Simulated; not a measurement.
Candidate structures and what became of them. Disiloxane, drawn as [SiH3]O[SiH3]. Multiplicity 1 throughout.

Atoms are numbered as in this geometry, which each start damages in one way:

```xyz
9

Si     1.5686    -0.3166     0.0728
O     -0.0070    -0.0961    -0.2272
Si    -1.5690     0.3110    -0.0888
H      2.0910    -0.9561    -1.1317
H      2.1649     0.9962     0.3109
H      1.6801    -1.1749     1.2517
H     -2.1255    -0.4312     1.0400
H     -2.1626    -0.0846    -1.3632
H     -1.6405     1.7522     0.1357
```
Charge 0, spin multiplicity 1.

A. positions of O2 and Si3 exchanged
B. bond Si1-H4 stretched by 1.4 A
C. all coordinates scaled by 1.25
D. bond Si1-O2 stretched by 1.4 A
E. positions of Si1 and O2 exchanged
F. all coordinates scaled by 0.88

Which starts end as the molecule drawn (same bond graph) with PBE0-D3(BJ)/def2-TZVP, restricted?

B, C, D, F. The others end as: A → lost Si–O, Si–H, Si–H; formed Si–Si, O–H, O–H (bonds: 2 H–O, 4 H–Si, 1 O–Si, 1 Si–Si); E → lost Si–H, Si–H, O–Si; formed Si–Si, O–H, O–H (bonds: 2 H–O, 4 H–Si, 1 O–Si, 1 Si–Si).

```json
[
 {"": "A", "first stationary point": "minimum", "ΔE (kcal/mol)": "76.2"},
 {"": "B", "first stationary point": "minimum", "ΔE (kcal/mol)": "0.0"},
 {"": "C", "first stationary point": "minimum", "ΔE (kcal/mol)": "0.0"},
 {"": "D", "first stationary point": "minimum", "ΔE (kcal/mol)": "0.0"},
 {"": "E", "first stationary point": "minimum", "ΔE (kcal/mol)": "76.2"},
 {"": "F", "first stationary point": "minimum", "ΔE (kcal/mol)": "0.0"}
]
```

ΔE is the electronic energy of the final structure above the lowest one found. Bonds are judged by distance (1.2 times the sum of covalent radii, 1.32 for bridging hydrogen, 1.5 where pieces are held stiffly; atoms across a flat four-ring of two O, N, S or halogen bridges, and doubly bridged s-block atoms, are not joined). A few starts can't show that the lowest structure is among them.
